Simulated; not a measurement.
Consider the ligand exchange at the Al–N bond: `[AlH2][N]([SiH3])[SiH3]` + `[F][Al]([F])[SH]` → `[F][Al]([F])[S][AlH2]` + `[SiH3]N[SiH3]`.

Calculated with an electronic-structure code (gas phase, PBE0-D4/def2-TZVP geometries, no zero-point term in ΔE). CCSD(T)/CBS adds triple-zeta CCSD(T) − MP2 to the extrapolated MP2 energy (def2 sets, frozen cores). This one scheme is used for every species. DFT in def2-TZVPP. B3LYP here is the variant with VWN-RPA as its local correlation; programs differ in this. HSE06 is defined as in plane-wave codes. One conformer a species, not always the lowest. Close contacts that the SMILES don't draw, and that count in the energies: Al···F 1.99 Å in `[F][Al]([F])[S][AlH2]`.

Problem. Is it downhill or uphill in electronic energy at CCSD(T)/CBS, and by how much? (Best estimate.)

Solution. Computed: Downhill: ΔE = -0.42 eV.

Problem. What do these levels give: LDA (SPW92), B3LYP-D4, HSE06-D4, CAM-B3LYP-D4, ωB97M-V, B3LYP, r2SCAN0, HSE06, LC-ωPBE, CCSD/def2-SVP, CCSD(T)/def2-SVP, MP2/def2-QZVPP? (Best estimate.)

Solution. The program gave: LDA (SPW92) -0.51, B3LYP-D4 -0.34, HSE06-D4 -0.47, CAM-B3LYP-D4 -0.37, ωB97M-V -0.45, B3LYP -0.39, r2SCAN0 -0.51, HSE06 -0.50, LC-ωPBE -0.49, CCSD/def2-SVP -0.50, CCSD(T)/def2-SVP -0.51, MP2/def2-QZVPP -0.42 eV.

Largest T1 diagnostic among the species: 0.012.

The D4 term adds +0.05 eV with B3LYP and +0.03 eV with PBE0; it sums over pairs of atoms, weighted by their polarisabilities, and B3LYP, whose exchange is more repulsive, gets the larger term. At CCSD(T), def2-SVP lies −0.09 eV from the extrapolated value and def2-TZVPP +0.04 eV.

Wall-clock times of runs on species here (5 to 12 atoms): HSE06-D4/def2-TZVPP single point, 1.3 s on 2 threads; CAM-B3LYP-D4/def2-TZVPP single point (4 runs), 1.2 to 6 s each on 2 to 4 threads; MP2/def2-QZVPP single point (3 runs), 5.5 to 22 s each on 2 to 4 threads; PBE0-D4/def2-TZVP vibrational analysis (4 runs), 26 s to 2.8 min each on 2 to 4 threads. They ran on Arm Neoverse V1 or Intel Xeon 6975P-C (where recorded). Some hosts were shared with other jobs. The program was a development build.
